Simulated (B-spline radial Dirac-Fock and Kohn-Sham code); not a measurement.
# X-ray scattering factor of Pu⁸⁶⁺

System: the Pu⁸⁶⁺ ion, [He] 2s2 2p4.

Method: relativistic Hartree-Fock (Dirac-Fock) wave functions, averaged over the configuration. Computed with a radial atomic solver. f₀ is the Fourier transform of the spherical electron density, S the Waller-Hartree incoherent function, and s = sin θ/λ.

```
s (Å⁻¹)     f₀      S
      0  8.000  0.000
   0.08  7.999  0.001
    0.1  7.999  0.002
   0.12  7.998  0.003
   0.15  7.997  0.004
   0.19  7.995  0.007
   0.23  7.992  0.010
   0.29  7.988  0.016
   0.36  7.981  0.024
   0.44  7.972  0.036
   0.54  7.958  0.054
   0.67  7.935  0.083
   0.83  7.901  0.127
   1.03  7.849  0.194
   1.28  7.768  0.297
   1.58  7.651  0.446
   1.95  7.477  0.663
   2.42  7.215  0.986
   2.99  6.848  1.428
    3.7  6.335  2.025
   4.58  5.657  2.777
   5.66  4.830  3.640
      7  3.906  4.533
```

f₀ starts at the number of electrons, 8, and has fallen to half at s ≈ 6.86 Å⁻¹. The sum of ⟨r²⟩ over the electrons is 0.01962 bohr².
